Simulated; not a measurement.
Results of a calculation; reference values are marked as such.
Removal energies from the americium ion Am6+, [Rn] 5f(5/2: 3, 7/2: 0), by Delta-SCF beside the eigenvalue of the level emptied. Level of theory: Dirac Kohn-Sham, BLYP, spin-unpolarised, spherical densities, finite nucleus; Fermi nuclear charge, rms radius of each element as measured or else 0.836 A^(1/3) + 0.57 fm (a radial shooting solver on a logarithmic mesh with Libxc functionals). Sub-shells are occupied by j as written (lower j first in brackets).

removed from,final configuration,Delta-SCF (eV),-eigenvalue (eV)
5f5/2,"[Rn] 5f(5/2: 2, 7/2: 0)",87.796,78.587
6p3/2,"[Hg] 5f(5/2: 3, 7/2: 0) 6p(1/2: 2, 3/2: 3)",94.251,87.363
6p1/2,"[Hg] 5f(5/2: 3, 7/2: 0) 6p(1/2: 1, 3/2: 4)",109.01,101.45
6s1/2,"[Xe] 4f14 5d10 5f(5/2: 3, 7/2: 0) 6s1 6p6",131.21,123.17

Time and hardware: 5 timed runs behind this took 0.23 to 0.25 s of wall time each (median 0.25 s), on one thread (processor not recorded).
